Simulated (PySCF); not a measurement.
# [V(CN)5]2-: what the settings change

[V(CN)5]2-: V(III) (d2), charge -2. The structure is a PBE0-D3(BJ)/def2-SVP, IEF-PCM water geometry optimised for multiplicity 3; coordination trigonal bipyramidal, point group C3v, metal–donor distances 2.07–2.12 Å.

```
11

V     0.000    0.000    0.000
C     0.000    0.000    2.108
N     0.000    0.000    3.277
C     0.000    0.000   -2.115
N     0.000    0.000   -3.283
C     2.057    0.000    0.218
N     3.221    0.000    0.303
C    -1.028    1.781    0.218
N    -1.610    2.789    0.303
C    -1.028   -1.781    0.218
N    -1.610   -2.789    0.303
```

Method (PySCF 2.14, density fitting): CASSCF(2,5) with orbitals averaged over all microstates of the shell, strongly contracted NEVPT2 on the averaged canonical orbitals; basis x2c-TZVPall on the metal, x2c-SVPall elsewhere; spin-free X2C; IEF-PCM water; spin-orbit coupling by state interaction with the mean-field operator over all roots.

Base run: NEVPT2 ground state 3A2, next 3A1 at 6191, then 3A2 at 6974 cm⁻¹, B(CASSCF) 836, ζ 172 cm⁻¹, D 2.17 cm⁻¹, g 1.935 1.935 1.964, μeff(300 K) 2.81 μB.

Q: What happens with the basis x2c-TZVPall on all atoms?

A: NEVPT2 ground state 3A2, next 3A1 at 6176, then 3A2 at 6971 cm⁻¹, B(CASSCF) 840, ζ 172 cm⁻¹, D 2.23 cm⁻¹, g 1.933 1.933 1.964, μeff(300 K) 2.81 μB. It took 100 s against 28 s on a shared host of the same kind.

Q: What happens with orbitals averaged over the highest spin alone?

A: NEVPT2 ground state 3A2, next 3A1 at 6154, then 3A2 at 6938 cm⁻¹, B(CASSCF) 852, ζ 174 cm⁻¹, D 2.25 cm⁻¹, g 1.932 1.932 1.963, μeff(300 K) 2.81 μB.

NEVPT2 lifts 3A1 from 5477 to 6191 cm⁻¹; on the d shell alone such lifts tend to overshoot. An active orbital has only 0.71 squared overlap with the free ion's shell, so the metal shell alone is a small active space here. NEVPT2 on the d shell alone tends to put d–d bands too high for such charged or covalently bound ions.

Hardware for the timed runs behind this: one thread of Arm Neoverse V1. The machines were shared with other jobs.
